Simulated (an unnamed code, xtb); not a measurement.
## Redistribution: BH(CH3)(NH2) + BH(NH2)2 → B(CH3)(NH2)2 + BH2(NH2)

Species: BH(CH3)(NH2), singlet; BH(NH2)2, singlet; B(CH3)(NH2)2, singlet; BH2(NH2), singlet. The partners trade H for NH2; both sit on B, so the bond types are kept.

Shapes, held fixed at every level: PBE0-D4/def2-TZVP. Programs: unnamed code, xtb 6.7.1. The zero-point and thermal change to 298 K, harmonic and unscaled (PBE0-D4/def2-TZVP), is -0.5 kJ/mol.

Q: Estimate ΔH(298 K) of this reaction.

A: The highest level, CCSD(T)/CBS estimate, gives ΔH(298 K) = +3.8 kJ/mol; the levels span -3.2 to +6.0. That is about zero within the method's error. They disagree on the sign: 8 of 9 are positive. The column of differences is taken from that level and isn't an error. No measured value is set beside it here. The CBS estimate extrapolates MP2 from def2-TZVPP and def2-QZVPP and adds CCSD(T) − MP2 in the triple-zeta set, cores frozen. Core time is wall time times threads, on shared x86 and Arm servers, and rough.

```json
{"level": "GFN0-xTB", "kind": "semi-empirical", "ΔH(298 K) (kJ/mol)": "-3.2", "less CCSD(T)/CBS estimate": "-7.0", "core time (sum over the molecules)": "–"}
{"level": "B3LYP-D4/def2-TZVPP", "kind": "global hybrid", "ΔH(298 K) (kJ/mol)": "+5.5", "less CCSD(T)/CBS estimate": "+1.7", "core time (sum over the molecules)": "20 s"}
{"level": "BHLYP-D4/def2-TZVPP", "kind": "global hybrid", "ΔH(298 K) (kJ/mol)": "+4.8", "less CCSD(T)/CBS estimate": "+1.0", "core time (sum over the molecules)": "16 s"}
{"level": "PBE0-D4/def2-TZVPP", "kind": "global hybrid", "ΔH(298 K) (kJ/mol)": "+6.0", "less CCSD(T)/CBS estimate": "+2.2", "core time (sum over the molecules)": "15 s"}
{"level": "wB97M-V/def2-TZVPP", "kind": "range-separated hybrid", "ΔH(298 K) (kJ/mol)": "+4.8", "less CCSD(T)/CBS estimate": "+1.0", "core time (sum over the molecules)": "56 s"}
{"level": "B2PLYP/def2-TZVPP", "kind": "double hybrid", "ΔH(298 K) (kJ/mol)": "+6.0", "less CCSD(T)/CBS estimate": "+2.2", "core time (sum over the molecules)": "25 s"}
{"level": "CCSD/def2-SVP", "kind": "coupled cluster or CI", "ΔH(298 K) (kJ/mol)": "+4.4", "less CCSD(T)/CBS estimate": "+0.6", "core time (sum over the molecules)": "–"}
{"level": "CCSD(T)/def2-TZVPP", "kind": "coupled cluster or CI", "ΔH(298 K) (kJ/mol)": "+3.4", "less CCSD(T)/CBS estimate": "-0.4", "core time (sum over the molecules)": "4.7 min"}
{"level": "CCSD(T)/CBS estimate", "kind": "coupled cluster or CI", "ΔH(298 K) (kJ/mol)": "+3.8", "less CCSD(T)/CBS estimate": "0.0", "core time (sum over the molecules)": "6.9 min"}
```

Time and hardware: wall time on various AMD EPYC and Intel Xeon processors (where recorded), plus one NVIDIA H100 GPU for one of the runs. PBE0-D4/def2-TZVPP single point in the unnamed code (4 runs, 6 to 11 atoms), 0.65 to 2.8 s each on 2 threads; wB97M-V/def2-TZVPP single point in the unnamed code (4 runs, 6 to 11 atoms), 2.2 to 8.5 s each on 2 threads; PBE0-D4/def2-TZVP vibrational analysis in the unnamed code (4 runs, 6 to 11 atoms), 9 s to 2.3 min each on 2 threads. Some hosts and some GPUs were shared, so the times are rough. The unnamed code was a development build.
